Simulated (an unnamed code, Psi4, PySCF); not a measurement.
C₅H₁₄NSi (SMILES C[CH]N([SiH3])C(C)C), doublet, geometry from GFN2-xTB, atoms displaced at random by about 0.03 Å a coordinate. Base run: PBE0/STO-3G, gradient (PySCF).

The PySCF input:
```python
from pyscf import gto, scf, dft

mol = gto.Mole()
mol.atom = '''
    C     2.551050   -0.855328   -0.703791
    C     1.120348   -1.095018   -0.555501
    N     0.196208   -0.180787   -0.029727
    Si    0.628044    1.431313    0.342755
    C    -1.167387   -0.623554   -0.023745
    C    -1.726549   -0.701079    1.372686
    C    -2.069157    0.273009   -0.926939
    H     3.079483   -0.796701    0.315333
    H     3.010054   -1.501342   -1.343782
    H     2.717297    0.248723   -1.099544
    H     0.853324   -2.108896   -0.662557
    H     0.851865    2.329066   -0.819295
    H    -0.470374    2.004017    1.174321
    H     1.817573    1.447645    1.260147
    H    -1.265382   -1.627423   -0.466741
    H    -2.756357   -1.244696    1.386894
    H    -1.851128    0.219186    1.821781
    H    -1.037859   -1.357146    2.015837
    H    -1.692127    0.290208   -1.897997
    H    -2.148354    1.244636   -0.496941
    H    -3.071038   -0.227150   -0.963875
'''
mol.basis = 'sto-3g'
mol.charge = 0
mol.spin = 1
mol.verbose = 4
mol.build()

mf = dft.UKS(mol)
mf.xc = 'pbe0'
mf.kernel()
g = mf.nuc_grad_method()
grad = g.kernel()
```

Programs used: unnamed code, Psi4, PySCF; a row that names a program was run with it.

The coordinate followed is y of atom 14.

Each row names what was changed in the base input (with any setting that the change needs).

```tsv
change	dE/dx (Eh/bohr)	net force (Eh/bohr)
base	0.001362	0.000020
code = psi4	0.001371	0.000028
grid_response = on	0.001374	0.000000
finite difference step (bohr) = 1e-4; conv_tol = 1e-11	0.001374	-
code = unnamed	0.001359	0.000000
finite difference step (bohr) = 1e-5; conv_tol = 1e-11	0.001374	-
conv_tol = 1e-11	0.001362	0.000020
finite difference step (bohr) = 1e-3; conv_tol = 1e-11	0.001374	-
conv_tol = 1e-4	0.001350	0.000020
grids.level = 1; grid_response = off	0.001392	0.000440
conv_tol = 1e-6	0.001363	0.000020
finite difference step (bohr) = 0.05; conv_tol = 1e-11	0.001372	-
```

The net force is zero for an exact gradient.

Open shells are given as the SCF converged; they aren't shown to be the lowest states, and a large step between rows can be another state.
